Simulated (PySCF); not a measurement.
Bh⁸⁴⁺: ionisation energy

Bh⁸⁴⁺ [Ar] 3d5 (6S) → Bh⁸⁵⁺ [Ar] 3d4 (5D), as a difference of total energies. Calculation: PySCF 2.14, in an uncontracted even-tempered set (16 s from 32 bohr⁻², ratio 2.5; 13 p from 41 bohr⁻², ratio 2.5; 7 d from 41 bohr⁻², ratio 2.5; 4 f from 150 bohr⁻², ratio 2.7; 3 g from 230 bohr⁻², ratio 2.7); scalar relativity by spin-free X2C-1e. Correlated levels: outer shells: [Ne] frozen; virtual orbitals above 40 to 60 times the deepest correlated orbital energy dropped. The calculations carry no spin-orbit coupling.

```csv
method,ionisation energy (eV)
UHF,12194.3
LDA,12185.6
PBE,12185.4
PBE0,12188.1
r2SCAN,12189.6
PW91,12186.0
B3LYP,12187.8
MP2 (outer shells),12194.7
SCS-MP2 (outer shells),12194.1
```

Spin-orbit coupling is strong in these open shells (close to jj coupling). The scalar numbers leave it out and a first-order estimate fails, so it can dominate the gap to the real levels.

Breit and QED terms and the two-electron picture change are absent.

For comparison: 11980 ± 200 eV (theoretical estimate listed by NIST; NIST Atomic Spectra Database, ionization energies).
